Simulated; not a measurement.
Task: The curium ion Cm3+, configuration [Rn] 5f7. Calculated with a radial shooting solver on a logarithmic mesh with Libxc functionals: scalar-relativistic Kohn-Sham, PBE, spin-polarised, spherical densities, finite nucleus; open shells are filled with parallel spins first (spin-orbit coupling, left out, can overturn this in heavy ions); Fermi nuclear charge, rms radius 5.8153 fm. Some entries of the table are withheld. Estimate them.

| orbital | occ. | eigenvalue (hartree) | <1/r> (bohr^-1) | <r> (bohr) |
|---|---|---|---|---|
| 1s down | 1 | -4730.594 | 132.6 | 0.01280 |
| 1s up | 1 | -4730.594 | 132.6 | 0.01280 |
| 2s up | 1 | -900.1119 | 31.29 | 0.05371 |
| 2s down | 1 | -900.1111 | 31.29 | 0.05371 |
| 2p up | 3 | -736.8056 | 25.51 | 0.05065 |
| 2p down | 3 | -736.8048 | 25.51 | 0.05065 |
| 3s up | 1 | -231.1523 | 11.49 | 0.1387 |
| 3s down | 1 | -231.1216 | 11.49 | 0.1387 |
| 3p up | 3 | -186.2588 | 9.879 | 0.1439 |
| 3p down | 3 | -186.2264 | 9.880 | 0.1439 |
| 3d up | 5 | -149.7181 | 9.118 | 0.1312 |
| 3d down | 5 | -149.6928 | 9.118 | 0.1312 |
| 4s up | 1 | -61.10293 | 5.030 | 0.2989 |
| 4s down | 1 | -61.08334 | 5.028 | 0.2989 |
| 4p up | 3 | -46.45457 | 4.377 | 0.3237 |
| 4p down | 3 | -46.43845 | 4.376 | 0.3237 |
| 4d up | 5 | -32.55903 | 3.952 | 0.3351 |
| 4d down | 5 | -32.54108 | 3.952 | 0.3351 |
| 4f up | 7 | -18.16031 | 3.613 | 0.3275 |
| 4f down | 7 | -18.13111 | 3.613 | 0.3274 |
| 5s up | 1 | -14.63113 | 2.298 | 0.6143 |
| 5s down | 1 | -14.53397 | 2.306 | 0.6126 |
| 5p up | 3 | -10.01848 | 1.969 | 0.6935 |
| 5p down | 3 | -9.89147 | 1.978 | 0.6911 |
| 5d up | 5 | -5.38481 | 1.647 | 0.8059 |
| 5d down | 5 | -5.23149 | 1.655 | 0.8032 |
| 6s up | 1 | -2.99192 | 0.9910 | 1.336 |
| 6s down | 1 | -2.84699 | 0.9778 | 1.351 |
| 6p up | 3 | -1.86596 | 0.7883 | 1.639 |
| 6p down | 3 | -1.75920 | 0.7695 | 1.672 |
| 5f up | 7 | (1) | 1.111 | 1.187 |
| 5f down | 0 | (2) | 1.090 | 1.225 |
| 6d up | 0 | -0.87005 | 0.5316 | 2.372 |
| 7s up | 0 | -0.86628 | 0.4130 | 3.062 |
| 7s down | 0 | -0.83427 | 0.4048 | 3.121 |
| 6d down | 0 | -0.81755 | 0.5096 | 2.458 |

Result: 
(1) 5f up eigenvalue (hartree): -1.18591
(2) 5f down eigenvalue (hartree): -1.03301

Time and hardware: the run behind this took 0.37 s (wall time) on one thread (processor not recorded).
